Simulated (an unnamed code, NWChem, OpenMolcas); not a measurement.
# CH3F3Si (methyltrifluorosilane): methods side by side

CH3F3Si: 8 atoms, total charge 0, spin state singlet. As SMILES, `C[Si](F)(F)F`. Geometry: relaxed at PBE0-D4/def2-TZVP.

```xyz
8

C    -0.8053   -0.1827    0.5240
Si    0.7028    0.1415   -0.4564
F     1.9734   -0.5472    0.1792
F     0.5694   -0.4030   -1.9324
F     1.0140    1.6860   -0.5578
H    -1.0022   -1.2552    0.5795
H    -0.6903    0.1999    1.5401
H    -1.6698    0.3037    0.0679
```

Quantity: the energy change with the Si2–F3 bond stretched from 1.579 to 2.842 Å, in eV. The values are calculated.

| level | kind | program | value (eV) | less CCSD(T)/6-31G* | CPU time (all runs) |
| --- | --- | --- | --- | --- | --- |
| r2SCAN/6-31G* (spherical functions) (restricted) | meta-GGA | unnamed code | 5.37 | -0.20 | 25 s |
| BHLYP/6-31G* (spherical functions) (restricted) | global hybrid | NWChem | 6.02 | +0.45 | - |
| M06-2X/6-31G* (spherical functions) (restricted) | hybrid meta-GGA | NWChem | 6.02 | +0.45 | - |
| B3LYP/6-31G* (Cartesian functions) (restricted) | global hybrid | unnamed code | 5.37 | -0.20 | 15 s |
| B2PLYP/6-31G* (spherical functions) (restricted) | double hybrid | NWChem | 5.49 | -0.08 | - |
| PBE-QIDH/6-31G* (spherical functions) (restricted) | double hybrid | unnamed code | 5.90 | +0.33 | 21 s |
| RPA@PBE0/6-31G* (spherical functions) (restricted) | RPA | unnamed code | 5.39 | -0.18 | 26 s |
| CCSD(T)/6-31G* (spherical functions) (restricted) | coupled cluster or CI | OpenMolcas | 5.57 | 0.00 | - |

Differences are taken from CCSD(T)/6-31G* (spherical functions) (restricted) for orientation; it has basis-set and higher-order errors of its own. At this stretch a single reference begins to fail. The first shape isn't each level's own minimum. The values span 5.37 to 6.02 eV. CPU times are rough (shared hosts, several kinds of processor).

Hardware used for the timed runs behind this: one thread of Intel Xeon 6975P-C (Granite Rapids) or Intel Xeon Platinum 8488C (Sapphire Rapids). The machines were shared with other jobs.
